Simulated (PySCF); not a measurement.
Species: C₇H₁₀N₂O.
Atom-mapped SMILES: `[CH3:1][C:2](=[O:3])[c:4]1[cH:5][n:6][n:7]([CH3:8])[c:9]1[CH3:10]`

Geometry (GFN2-xTB, Å), atoms numbered from 1 in this order:
```xyz
20
C7H10N2O angstrom
C      3.2004    0.0597   -0.2418
C      1.8676    0.7723   -0.2207
O      1.7810    1.9759   -0.3647
C      0.7070   -0.0860   -0.0224
C      0.6593   -1.4864    0.1685
N     -0.5773   -1.9025    0.3044
N     -1.3508   -0.8153    0.2090
C     -2.7759   -0.9327    0.3027
C     -0.6349    0.3052    0.0128
C     -1.2577    1.6404   -0.1250
H      3.9990    0.7843   -0.3778
H      3.2202   -0.6594   -1.0577
H      3.3491   -0.4765    0.6927
H      1.4682   -2.1874    0.2095
H     -3.1623   -0.3031    1.1060
H     -3.2494   -0.6366   -0.6359
H     -3.0066   -1.9747    0.5124
H     -1.7919    1.9088    0.7868
H     -0.4806    2.3759   -0.3111
H     -1.9695    1.6486   -0.9507
```

NICS = −σ at a ghost point: NICS(0) at the centroid of the ring atoms, NICS(1) 1 Å to either side along the normal of their mean plane, zz for the tensor component along that normal. Level: GIAO PBE0/pcSseg-1 (PySCF, non-relativistic, gas phase) on the GFN2-xTB geometry, one conformer.

Ring bond lengths (Å), with Mayer bond orders in brackets: C4–C5 1.414 (1.32), C5–N6 1.312 (1.57), N6–N7 1.338 (1.19), N7–C9 1.344 (1.05), C9–C4 1.398 (1.27).

Question: Give the NICS values of each ring in ppm.

Answer: 
```csv
ring,type,NICS(0),"NICS(1), two faces","NICS(1)zz, two faces",rms pucker (Å),"centre to ring atoms, mean (Å)"
C4–C5–N6–N7–C9,5-membered ring with 2 N; formal bonds all aromatic,-12.3,-11.2 / -11.2,-26.8 / -26.7,0.00,1.16
```

Question: What can be read from them?

Answer: 
- C4–C5–N6–N7–C9: mean NICS(1)zz -26.7 ppm, shielded, aromatic by this magnetic criterion (flat ring, no four-coordinate atom).

Question: What does the geometric index give? HOMA takes Krygowski's 1993 parameters.

Answer: 
- C4–C5–N6–N7–C9: HOMA 0.93; the largest term is that of C4–C5, α(R − Ropt)² = 0.18. The geometric and the magnetic index point the same way.

Question: What is the mean of the two in-plane components of NICS at the second NICS(1) probe listed for ring C4–C5–N6–N7–C9, 1 Å off the ring?

Answer: The isotropic value is a third of the trace: (3 × -11.2 − (-26.7))/2 = -3.4 ppm.

Question: List the ring angles and the Hirshfeld charges of the ring atoms.

Answer: 
- C4–C5–N6–N7–C9: C4 104.0° (-0.075 e), C5 111.1° (-0.027 e), N6 106.3° (-0.152 e), N7 112.3° (+0.048 e), C9 106.4° (+0.058 e); sum 540.0° against 540° for a flat convex ring.

Question: What are the shieldings of the ring atoms and their hydrogens in the same run (means over atoms taken as equivalent)?

Answer: 
```
atoms                          environment  σ isotropic (ppm)  principal values of the symmetric part, first atom (ppm)
   C4          substituted aromatic carbon               62.2                                         10.4, 39.3, 136.9
   C5  aromatic CH next to a ring nitrogen               43.8                                        -39.2, 38.7, 131.8
   N6               pyridine-type nitrogen              -77.5                                      -285.2, -82.8, 135.6
   N7                pyrrole-type nitrogen               36.4                                        -88.7, 77.2, 120.8
   C9          substituted aromatic carbon               38.4                                         -22.5, 5.4, 132.1
  H14                    aromatic hydrogen              24.03                                          21.4, 24.1, 26.6
```

Timing: the PBE0/pcSseg-1 NMR shielding run behind this (20 atoms in its input) took 35 s of wall time on one thread of Arm Neoverse V2, with a peak memory of 1 GiB. The machine was shared with other jobs.
